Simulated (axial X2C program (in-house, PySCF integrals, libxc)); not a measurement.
**CfF⁻: the levels of the configuration f10 s2**

Calculated with an in-house all-electron X2C program for linear molecules (integrals from PySCF): two-component X2C with atomic mean-field Coulomb and Gaunt terms, basis Cf dyall-v3z, F dyall-av3z (cores contracted in-house). Orbitals come from Hartree–Fock averaged over the configuration Cf f10 s2; CI then distributes these electrons over the f, s shells of Cf.

R = 2.189 Å (near the minimum of the configuration average).

Active spinors (ω > 0):

| shell | ω | ε (eV) | character |
| --- | --- | --- | --- |
| f | 5/2 | -1.29 | 100% Cf f |
| f | 3/2 | -1.16 | 100% Cf f |
| f | 1/2 | -1.04 | 99% Cf f |
| f | 7/2 | 0.29 | 100% Cf f |
| f | 5/2 | 0.39 | 100% Cf f |
| f | 3/2 | 0.49 | 99% Cf f |
| f | 1/2 | 0.60 | 99% Cf f |

Filled shells are left out: they mix freely with the closed shells.

Lowest levels of this model:

| Ω | energy (cm⁻¹) | g∥ | configuration |
| --- | --- | --- | --- |
| 8 | 0 | 19.64 | 100% f10 s2 |
| 7 | 349 | 17.12 | 100% f10 s2 |
| 6 | 534 | 14.67 | 100% f10 s2 |
| 5 | 634 | 12.23 | 100% f10 s2 |
| 4 | 700 | 9.78 | 100% f10 s2 |
| 3 | 756 | 7.33 | 100% f10 s2 |
| 2 | 803 | 4.88 | 100% f10 s2 |
| 1 | 837 | 2.43 | 100% f10 s2 |
| 0 | 849 | 0.00 | 100% f10 s2 |
| 7 | 8523 | 16.38 | 100% f10 s2 |
| 6 | 8780 | 13.90 | 100% f10 s2 |
| 5 | 8964 | 11.59 | 100% f10 s2 |
| 4 | 9081 | 9.28 | 100% f10 s2 |
| 3 | 9158 | 6.95 | 100% f10 s2 |
| 2 | 9210 | 4.62 | 100% f10 s2 |
| 1 | 9239 | 2.30 | 100% f10 s2 |
| 0 | 9249 | 0.00 | 100% f10 s2 |
| 5 | 12366 | 10.62 | 100% f10 s2 |
| 6 | 12501 | 13.22 | 100% f10 s2 |
| 4 | 12513 | 8.21 | 100% f10 s2 |
| 3 | 12716 | 5.96 | 100% f10 s2 |
| 2 | 12886 | 3.80 | 100% f10 s2 |
| 1 | 13003 | 1.76 | 100% f10 s2 |
| 0 | 13046 | 0.00 | 100% f10 s2 |
| 0 | 13180 | 0.00 | 100% f10 s2 |
| 1 | 13195 | 2.83 | 100% f10 s2 |
| 2 | 13241 | 5.38 | 100% f10 s2 |
| 3 | 13334 | 7.76 | 100% f10 s2 |
| 4 | 13487 | 9.93 | 100% f10 s2 |
| 5 | 13692 | 11.96 | 100% f10 s2 |

g∥ is the magnitude of 2⟨Lz + ge Sz⟩ for the +Ω component.

From Ω and g∥ of the lowest level, whose 2⟨Lz + ge Sz⟩ is positive, find ⟨Sz⟩ and ⟨Lz⟩ (ge = 2.0023).

Ω = ⟨Lz⟩ + ⟨Sz⟩ = 8 and ⟨Lz⟩ + ge⟨Sz⟩ = 9.820, so ⟨Sz⟩ = 1.82 and ⟨Lz⟩ = 6.18.

Occupations of the active spinors in the lowest level by ω, shell by shell in order of energy: -7/2: 0.00; -5/2: 0.97 0.03; -3/2: 0.92 0.08; -1/2: 0.86 0.14 1.00; 1/2: 1.00 1.00 1.00; 3/2: 1.00 1.00; 5/2: 1.00 1.00; 7/2: 1.00. The leading determinant has weight 0.77 among 16.

This point took 3.7 s on 1 thread of Arm Neoverse N1, on a shared host.

There is no dynamic correlation: spin–orbit spacings and, for f shells, spacings inside one term are the most reliable numbers, splittings between terms come out too wide, and energies between configurations are not reliable, so the lowest level need not be the ground state of the molecule. At most 4 roots were kept for each Ω > 0 (twice that for Ω = 0) within 2.2 eV of the lowest, so higher up levels can be missing between those listed; levels with Ω > 0 are doubly degenerate and listed once, Ω = 0 levels singly. For an anion, levels above electron detachment are held by the basis set.
